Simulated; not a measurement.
All-electron atom: Re XI in [Kr] 4d10 4f13 5s2 5p4 (not the ground configuration). Calculated with a radial shooting solver on a logarithmic mesh with Libxc functionals: scalar-relativistic Kohn-Sham, PBE, spin-polarised, spherical densities, point nucleus; open shells are filled with parallel spins first (spin-orbit coupling, left out, can overturn this in heavy ions).

Normalised radial functions P(r) = r R(r), r in bohr:

r	4f up	5d up
0.001535	0.0000	0.0000
0.002327	0.0000	0.0001
0.0035	0.0000	0.0002
0.005305	0.0000	0.0007
0.008042	0.0000	0.0023
0.01219	0.0002	0.0067
0.01848	0.0009	0.0191
0.02801	0.0039	0.0507
0.04246	0.0158	0.1205
0.06386	0.0561	0.2376
0.0968	0.1766	0.3574
0.1467	0.4562	0.3023
0.2224	0.9095	-0.0925
0.3372	1.3140	-0.5261
0.5111	1.3038	-0.2980
0.7748	0.8643	0.5587
1.165	0.3625	1.0410
1.766	0.0725	0.6314
2.677	0.0046	0.1224
4.059	0.0000	0.0048

4f up: eigenvalue -215.51 eV, 0 radial nodes, <r> = 0.550 bohr, 90 % of the charge inside 0.888 bohr. 5d up (empty): eigenvalue -146.43 eV, 2 radial nodes at r = 0.206, 0.600 bohr, <r> = 1.27 bohr, 90 % of the charge inside 1.82 bohr.

The calculation behind this needed 0.22 s (wall time) on one thread (processor not recorded).
